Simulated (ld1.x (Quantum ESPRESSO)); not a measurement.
Cutoff test, Po, TM

| Item | Value |
| --- | --- |
| Element | polonium (Po) |
| Generator | ld1.x (Quantum ESPRESSO) 7.5 |
| Type | norm-conserving Troullier–Martins (Kleinman–Bylander form) |
| Functional | PBE |
| Relativity | fully relativistic |
| Frozen core | [Xe] 4f14 |
| Valence charge | 16 |
| Reference configuration | 5d10 6s2 6p4 |
| Partial waves | 6p (bound): rc 2.15 bohr; 5d (bound): rc 1.75 bohr; 6s (bound): rc 1.75 bohr |
| Local potential | the s channel |
| Core correction | a·sin(br)/r model core, default radius (core density twice the valence density) |

Open shells are filled in proportion to 2j + 1 (rel_dist='average').

The pseudo-atom Hamiltonian at the reference potential is diagonalised in spherical Bessel functions j_l(qr) that vanish at 20 bohr, with q² up to the cutoff. All-electron valence levels (Ry): 6p1/2 -0.5443, 6p3/2 -0.3665, 5d3/2 -2.5790, 5d5/2 -2.3262, 6s -1.2350.

Problem. How do the lowest levels (Ry) of each channel move with the cutoff, and are there ghosts?

Solution.

```csv
cutoff (Ry),p1/2 #1,p3/2 #1,d3/2 #1,d3/2 #2,d5/2 #1,s #1,s #2,f #1,Σ f·Δε (mRy)
8,-0.5128,-0.3558,-0.1824,0.0642,-0.1919,-1.1781,-0.0466,0.1099,22576.6
12,-0.5343,-0.3647,-0.4974,0.0594,-0.5153,-1.2173,-0.0503,0.1099,19245.6
18,-0.5431,-0.3655,-1.1771,0.0554,-1.1673,-1.2202,-0.0505,0.1099,12595.0
25,-0.5434,-0.3662,-1.8174,0.0534,-1.7312,-1.2285,-0.0510,0.1099,6631.8
35,-0.5442,-0.3664,-2.4063,0.0522,-2.2051,-1.2342,-0.0515,0.1099,1419.9
40,-0.5443,-0.3664,-2.5155,0.0520,-2.2847,-1.2342,-0.0515,0.1099,504.9
50,-0.5443,-0.3665,-2.5716,0.0519,-2.3221,-1.2346,-0.0515,0.1099,55.3
60,-0.5443,-0.3665,-2.5782,0.0519,-2.3258,-1.2349,-0.0515,0.1099,6.1
80,-0.5443,-0.3665,-2.5787,0.0519,-2.3260,-1.2350,-0.0515,0.1099,2.4
100,-0.5443,-0.3665,-2.5789,0.0519,-2.3262,-1.2350,-0.0515,0.1099,0.7
120,-0.5443,-0.3665,-2.5790,0.0519,-2.3262,-1.2350,-0.0515,0.1099,0.1
400,-0.5443,-0.3665,-2.5790,0.0519,-2.3262,-1.2350,-0.0515,0.1099,0.0
```

Result: no extra level below or beside the all-electron valence levels (p1/2, p3/2, d3/2, d5/2, s, f tested); 10 mRy is reached at 60 Ry and 1 mRy at 100 Ry.

Run time: the calculation behind this took 3.3 s of wall time on one thread (processor not recorded).
